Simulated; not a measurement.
Coupled-cluster diagnostics for Nb₃S₄⁺.

Geometry of the singlet (B3LYP-D4/def2-SVP):

```xyz
7

Nb    0.5872    0.8853   -1.4431
Nb   -0.4893    0.4637    0.8554
Nb    0.3287   -1.7543   -0.1601
S    -0.7049   -1.7253    1.9240
S    -0.2758    2.6566   -0.2058
S     1.9409   -0.0262    0.3372
S    -1.3869   -0.4999   -1.3076
```

In the def2 sets Nb takes a core potential; there is no spin–orbit coupling. Correlated methods freeze 20 core orbitals; core or outer-core shells of Nb are correlated, in sets that lack core-valence functions. No other spin state of charge 1 was run. The geometry of the singlet was relaxed on an unsound state (restricted singlet, unstable towards broken spin symmetry at other levels and untested here). The structure comes from a short search, and lower isomers may exist.

Question: Estimate the CCSD(T) correlation energy, the shares of MP2 and (T), T1 and the reference's ⟨S²⟩ for: charge 1, singlet, own geometry in def2-SVP; and the rough time on 4 threads of Arm Neoverse V2 on a shared host.

Answer: 
```json
{"state": "charge 1, singlet, own geometry", "basis": "def2-SVP", "correlation (eV)": "-43.089", "MP2 share (%)": "101.5", "(T) share (%)": "7.2", "T1": "0.037", "⟨S²⟩ (pure)": "0.00 (0.00)", "wall time": "3.1 min", "remarks": "restricted SCF unstable"}
```
Customary marks for T1 are 0.02 (closed shells), 0.045 (open shells) and about 0.05 (3d metals). T1 exceeds 0.02 in 1 of 1 rows and 0.045 in 0; the higher it lies, the less the single-reference result can be trusted.
